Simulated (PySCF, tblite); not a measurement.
C₆H₁₁OPS.
Numbering: `[CH3:1][O:2][C:3]1=[CH:4][CH2:5][P@@:6]([CH3:7])(=[S:8])[CH2:9]1` (hydrogens: H10, H11, H12 on C1; H13 on C4; H14, H15 on C5; H16, H17, H18 on C7; H19, H20 on C9)

Cartesian coordinates in Å at the GFN2-xTB level; atoms count from 1:
```xyz
20
C6H11OPS angstrom
C      2.8618    1.2409    0.0060
O      1.7751    0.9722    0.8615
C      0.8247    0.1163    0.4117
C      0.7482   -0.5033   -0.7651
C     -0.4299   -1.4062   -0.9676
P     -1.6207   -0.8779    0.3492
C     -2.4684    0.5857   -0.3638
S     -2.7846   -2.2041    1.1444
C     -0.2791   -0.1493    1.3973
H      3.5162    1.9146    0.5556
H      3.4034    0.3236   -0.2437
H      2.5285    1.7262   -0.9167
H      1.4775   -0.4130   -1.5523
H     -0.1757   -2.4600   -0.8067
H     -0.8690   -1.3176   -1.9649
H     -3.0402    1.0690    0.4279
H     -3.1595    0.2385   -1.1316
H     -1.7521    1.2837   -0.7912
H     -0.5895    0.7562    1.9218
H      0.0281   -0.8848    2.1470
```

Method: PBE0/pcSseg-1 in PySCF (dipole) on a GFN2-xTB geometry, gas phase.

Masses are those of the commonest isotopes; rigid-rotor values at the optimised geometry. The values belong to one conformer with, in the numbering `[CH3:1][O:2][C:3]1=[CH:4][CH2:5][P@@:6]([CH3:7])(=[S:8])[CH2:9]1`, C1–O2–C3–C4 -2°, C3–C4–C5–P6 18°, C4–C5–P6–C7 82°, C5–P6–C9–C3 22°, O2–C3–C9–P6 163°.

Task: What are A, B and C (cm⁻¹)?

Result: Ia = 182.82, Ib = 798.93, Ic = 809.23 u·Å²; 505379 MHz·u·Å²/I gives 2764, 632.6 and 624.5 MHz, that is A = 0.09221, B = 0.02110, C = 0.02083 cm⁻¹.

Task: What kind of rotor is it?

Result: A near-prolate asymmetric top. Ray's parameter κ = (2B − A − C)/(A − C) = -0.992; −1 is the prolate and +1 the oblate limit.

Task: Is it planar, by Δ = Ic − Ia − Ib?

Result: Not planar: Δ = Ic − Ia − Ib = -172.51 u·Å². For a rigid frame Δ = −2 Σ m c², so Σ m c² = 86.26 u·Å² lies off the ab plane: 22.67 from hydrogen and 63.59 from heavier atoms. The atom farthest from that plane is 2.53 Å away.

Task: Give the other two planar moments, Paa and Pbb, and the rms extents of the mass along the axes.

Result: Paa = Σ m a² = (Ib + Ic − Ia)/2 = 712.67 and Pbb = Σ m b² = (Ia + Ic − Ib)/2 = 96.56 u·Å². With the mass M = 162.03 u, the rms extents √(P/M) along a, b and c are 2.10, 0.77, 0.73 Å.

Task: List the rotational levels J(Ka,Kc) to J = 3 (cm⁻¹).

Result: Above 0(0,0):
J = 1: 1(0,1) 0.0419, 1(1,1) 0.1130, 1(1,0) 0.1133
J = 2: 2(0,2) 0.1258, 2(1,2) 0.1966, 2(1,1) 0.1974, 2(2,1) 0.4108, 2(2,0) 0.4108
J = 3: 3(0,3) 0.2516, 3(1,3) 0.3220, 3(1,2) 0.3236, 3(2,2) 0.5366, 3(2,1) 0.5366, 3(3,1) 0.8928, 3(3,0) 0.8928
The levels of one J sum to (2J + 1)J(J + 1)(A + B + C)/3.

Task: Which types of transition are allowed, and where do some lines up to J = 3 fall?

Result: The dipole components are |μa| = 5.12 D, |μb| = 2.27 D, |μc| = 1.11 D. The squared components, which scale the intensities, stand as 1.00 : 0.20 : 0.05 (a : b : c). Some lines, for components of 0.1 D or more:

```
type  branch         J(Ka,Kc)    MHz  lower level (cm⁻¹)
   c       Q  1(1,1) ← 1(0,1)   2132               0.042
   a       R  2(1,1) ← 1(1,0)   2522               0.113
   a       R  3(2,2) ← 2(2,1)   3771               0.411
   b       R  2(1,2) ← 1(0,1)   4638               0.042
   b       R  3(1,3) ← 2(0,2)   5883               0.126
   b       Q  2(2,0) ← 2(1,1)   6395               0.197
   b       R  2(2,1) ← 1(1,0)   8918               0.113
   c       R  3(2,1) ← 2(1,1)  10167               0.197
   b       R  3(2,1) ← 2(1,2)  10191               0.197
   c       Q  3(3,1) ← 3(2,1)  10679               0.537
   b       R  3(3,1) ← 2(2,0)  14450               0.411
```

Its GFN2-xTB frequencies are all real (lowest 46 cm⁻¹). No vibrational averaging or centrifugal distortion is included, and the geometry carries the error of its method. A rigid rotor knows nothing of internal rotation, which can split or shift real lines.

Cost: one of the runs behind this, the PBE0/pcSseg-1 NMR shielding run (20 atoms in its input), needed 2 min of wall time on one thread (processor not recorded).
